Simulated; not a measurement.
`ClB[CH2][SnH3]` + `SCCS` → `SC[CH2][SnH3]` + `SCBCl`  (formal exchange of groups at the Sn–C bond)

Program: an electronic-structure code. Geometries: PBE0-D4/def2-TZVP. ΔE: electronic, gas phase. CBS: MP2 limit from def2 TZ/QZ plus the TZ coupled-cluster correction, frozen cores. This one scheme is used for every species. Functionals use def2-TZVPP. B3LYP here is the variant with VWN-RPA as its local correlation; programs differ in this. def2 core potentials past Kr. For Sn outer-core shells are correlated without core-valence functions, which leaves a few kJ/mol of doubt a bond. One conformer a species, not always the lowest.

```tsv
level	ΔE (kJ/mol)	difference from CCSD(T)/CBS
PBE0-D4	48.0	0.3
ωB97X-V	44.0	-3.7
ωB97M-V	46.2	-1.5
PBE	46.4	-1.3
PBE0	45.5	-2.2
B3LYP	41.9	-5.8
HF/def2-TZVPP	36.2	-11.5
HF/CBS(def2)	36.0	-11.7
MP2/CBS(def2)	51.5	3.8
CCSD/CBS(def2)	45.2	-2.5
CCSD(T)/CBS	47.7	0
```

Largest T1 diagnostic among the species: 0.012.

In def2-TZVPP, CCSD(T) changes the Hartree–Fock value by +9.7 kJ/mol (the triples alone add +2.4 kJ/mol) and MP2 changes it by +13.5 kJ/mol. The D4 term adds +5.0 kJ/mol with B3LYP and +2.6 kJ/mol with PBE0; it sums over pairs of atoms, weighted by their polarisabilities, and B3LYP, whose exchange is more repulsive, gets the larger term.

CCSD(T)/CBS has its own doubt, a few kJ/mol and more with outer-core shells, so smaller differences from it don't rank the levels.

Wall times of runs on species here (8 to 12 atoms): PBE0-D4/def2-TZVPP single point (4 runs), 2.9 to 5 s each on 2 to 4 threads; PBE0-D4/def2-TZVP vibrational analysis, 2.8 min on 2 threads. They ran on various AMD EPYC, Arm Neoverse and Intel Xeon processors. The hosts were shared, so the times are rough. The program was a development build.
